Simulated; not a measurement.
Reactions of `BCC1CO1`.

Isolated molecules relaxed with PBE0-D4/def2-TZVP; ΔE leaves out vibrations. CCSD(T)/CBS adds triple-zeta CCSD(T) − MP2 to the extrapolated MP2 energy (def2 sets, frozen cores). This one scheme is used for every species, atoms too. Open shells (•) are unrestricted, without spin–orbit coupling. Spin–orbit coupling would lower the free atoms: a little for B, C, O. Each species was taken in one conformer, which may not be the lowest.

```csv
reaction,HF/CBS(def2) (kJ/mol)
`BCC1CO1` + `BS` → `BSB` + `CC1CO1`,-67
`BCC1CO1` + `BO` → `BOC1CO1` + `BC`,23
`BCC1CO1` → B• + 3 C• + 7 H• + O•,3464
`BCC1CO1` + `FC1N[SiH2]1` → `BN1[SiH2]C1F` + `CC1CO1`,-136
`BCC1CO1` + CH₃OH → `BCOC` + `C1CO1`,47
```

Give the CCSD(T)/CBS values in the same order. (Best estimate.)

Computed: -69, 32, 4672, -133, 58 kJ/mol.

Largest T1 diagnostic: 0.015, for `BS`.

Wall times of runs on species here: PBE0-D4/def2-TZVP vibrational analysis (10 runs), 8 s to 3.2 min each. They ran on 2 threads of various AMD EPYC and Arm Neoverse processors (where recorded). Some shared hosts; development build.
